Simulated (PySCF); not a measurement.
PySCF was given this input:
```python
from pyscf import gto, scf, mp

mol = gto.M(
    atom='''
Si    2.950324    0.942052    0.302538
Si    0.736878    1.001632   -0.242572
Si   -0.627722   -0.823767    0.232872
Si   -2.873563   -0.994392   -0.300635
H     3.343207    0.878585    1.715660
H     3.825325   -0.036962   -0.354240
H     0.178856    2.209410    0.397297
H     0.667420    1.301230   -1.686629
H     0.081460   -1.981712   -0.349302
H    -0.468772   -1.046036    1.684462
H    -3.476163   -2.263950    0.119353
H    -3.661602    0.069626    0.328987
H    -3.092555   -0.887541   -1.746435
''',
    basis='pcseg-1',
    charge=0,
    spin=1,
    verbose=4,
)

mf = scf.UHF(mol)
mf.kernel()

pt = mp.MP2(mf)
pt.kernel()
print('E(MP2) = %.10f' % pt.e_tot)
```

Q: Estimate the SCF-reference <S^2> that MP2/pcseg-1 (PySCF) returns for this input.

A: 0.758

Q: Predict the SCF-reference Mulliken (on the basis functions themselves) charges in atom order from MP2/pcseg-1.

A: Si1 0.28, Si2 0.32, Si3 0.29, Si4 0.49, H5 -0.14, H6 -0.14, H7 -0.15, H8 -0.15, H9 -0.16, H10 -0.16, H11 -0.15, H12 -0.16, H13 -0.16

Q: What is the computed SCF-reference dipole moment (MP2/pcseg-1)?

A: 0.34 D

Q: Predict the total energy from MP2/pcseg-1.

A: -1161.216782 Ha

These values belong to the state on which the SCF converged, which isn't shown to be the lowest.

Q: Roughly what does it cost on one core?

A: very roughly 16 core-seconds.
